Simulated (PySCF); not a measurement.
C5H4O2, SMILES C1OC(=C)C(C=1)=O. Heavy atoms are numbered as in [CH2:1]=[C:2]1[O:3][CH:4]=[CH:5][C:6]1=[O:7]. Hydrogens are named by the atom that carries them.

The structure is a stationary point at B3LYP-D3(BJ)/def2-SVP.

Calculation: PySCF with PBE0/def2-TZVP.

ESP charges are fitted to the potential on shells at 1.4 to 2.0 van der Waals radii. Atomic charges (e), one atom of each kind:

| atom | Löwdin | ESP fit | IAO | meta-Löwdin |
|---|---|---|---|---|
| C1 (CH2) | -0.12 | -0.56 | -0.30 | ? |
| C2 | -0.24 | 0.24 | 0.14 | 0.15 |
| O3 | 0.31 | -0.23 | -0.29 | -0.28 |
| C4 (CH) | -0.18 | 0.09 | 0.10 | 0.13 |
| C5 (CH) | -0.15 | -0.52 | -0.29 | -0.26 |
| C6 | -0.32 | 0.58 | 0.34 | ? |
| O7 | 0.12 | -0.50 | -0.43 | ? |
| H on C1 | 0.15 | 0.23 | 0.19 | ? |
| H on C4 | 0.14 | 0.17 | 0.18 | 0.15 |
| H on C5 | 0.15 | 0.24 | 0.18 | ? |

Problem. Fill in the missing entries. (Estimate from the structure and the level; the computed values follow.)

Solution. 
- C1 (CH2), meta-Löwdin: -0.25
- C6, meta-Löwdin: 0.33
- O7, meta-Löwdin: -0.43
- H on C1, meta-Löwdin: 0.16
- H on C5, meta-Löwdin: 0.15

Computed Mayer and Wiberg (Löwdin basis) orders of the bonds:
```tsv
bond	Mayer	Wiberg
C1–C2	1.80	2.03
C2–O3	1.00	1.42
O3–C4	1.11	1.56
C4–C5	1.70	1.88
C2–C6	0.95	1.07
C5–C6	1.13	1.24
C6–O7	2.02	2.60
```
